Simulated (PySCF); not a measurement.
Isomers of C4H11NSi. The calculation used PBE0-D3(BJ)/def2-SVP geometry optimisation, gas phase in PySCF 2.14.0. Energies are electronic, without zero-point or thermal terms, for one conformer each. No frequencies were run at this level. Point groups hold within 0.08 Å.

Question: Rank from lowest to highest electronic energy at this level (kcal/mol).
A. `[NH2:1][SiH2:2][CH:3]1[CH2:4][CH2:5][CH2:6]1` with H–N1–Si2–C3 161° and -60°, N1–Si2–C3–C4 -163°, Si2–C3–C4–C5 100°, C3–C4–C5–C6 16°, C4–C5–C6–C3 -17°, Si2–C3–C6–C5 -99°
B. `[CH3:1][C@H:2]1[CH2:3][CH2:4][SiH2:5][NH:6]1` with C1–C2–C3–C4 163°, C2–C3–C4–Si5 -37°, C3–C4–Si5–N6 19°, C4–Si5–N6–C2 3°
C. `[CH3:1][N:2]([CH3:3])[SiH:4]1[CH2:5][CH2:6]1` with C1–N2–Si4–C5 124°
D. `[CH2:1]=[CH:2][CH2:3][N:4]([CH3:5])[SiH3:6]` with C1–C2–C3–N4 12°, C2–C3–N4–C5 79°
E. `[CH3:1][N:2]([SiH3:3])[CH:4]1[CH2:5][CH2:6]1` with C1–N2–C4–C5 -74°

Answer: B (0.0), A (18.7), E (36.6), D (37.7), C (37.7).

As drawn, the lowest has an N–H bond, which the highest lacks; the highest has a three-membered ring, which the lowest lacks. Neighbours under 2.5 kcal/mol apart (CN([SiH3])C1CC1 and C=CCN(C)[SiH3]; C=CCN(C)[SiH3] and CN(C)[SiH]1CC1) can change places with a better method, another conformer or zero-point energy.

```
           SMILES      E (Eh)  E rel (kcal/mol)  dipole (D)  point group     A, B, C (MHz)
C[C@H]1CC[SiH2]N1  -502.70555               0.0        0.98           C1  5118, 2284, 1724
    N[SiH2]C1CCC1  -502.67571              18.7        1.13           C1  5844, 1762, 1573
  CN([SiH3])C1CC1  -502.64722              36.6        0.89           C1  4450, 2123, 1564
   C=CCN(C)[SiH3]  -502.64546              37.7        0.88           C1  4432, 1748, 1586
   CN(C)[SiH]1CC1  -502.64544              37.7        1.03           Cs  5155, 1910, 1632
```

Q: How do the relative energies change in single points at PBE0/pcSseg-1 (no added dispersion term) on the same geometries?

A: 
```json
{"SMILES": "C[C@H]1CC[SiH2]N1", "PBE0-D3(BJ)/def2-SVP (kcal/mol)": "0.0", "PBE0/pcSseg-1 (kcal/mol)": "0.0", "shift": "0.0"}
{"SMILES": "N[SiH2]C1CCC1", "PBE0-D3(BJ)/def2-SVP (kcal/mol)": "18.7", "PBE0/pcSseg-1 (kcal/mol)": "18.0", "shift": "-0.7"}
{"SMILES": "CN([SiH3])C1CC1", "PBE0-D3(BJ)/def2-SVP (kcal/mol)": "36.6", "PBE0/pcSseg-1 (kcal/mol)": "36.8", "shift": "+0.2"}
{"SMILES": "C=CCN(C)[SiH3]", "PBE0-D3(BJ)/def2-SVP (kcal/mol)": "37.7", "PBE0/pcSseg-1 (kcal/mol)": "36.6", "shift": "-1.1"}
{"SMILES": "CN(C)[SiH]1CC1", "PBE0-D3(BJ)/def2-SVP (kcal/mol)": "37.7", "PBE0/pcSseg-1 (kcal/mol)": "36.4", "shift": "-1.3"}
```

Each column counts from its own lowest isomer. The lowest isomer stays, but the order above it changes; the largest shift is 1.3 kcal/mol.

Wall time of the runs with 17 atoms in the input: PBE0/pcSseg-1 NMR shielding (5 runs), 17 to 44 s each; PBE0-D3(BJ)/def2-SVP geometry optimisation (5 runs), 37 s to 2.3 min each. They ran on one thread of Arm Neoverse N1 (where recorded). The times give a sense of scale, and aren't a controlled comparison. Some hosts were shared with other jobs, which can slow a run.
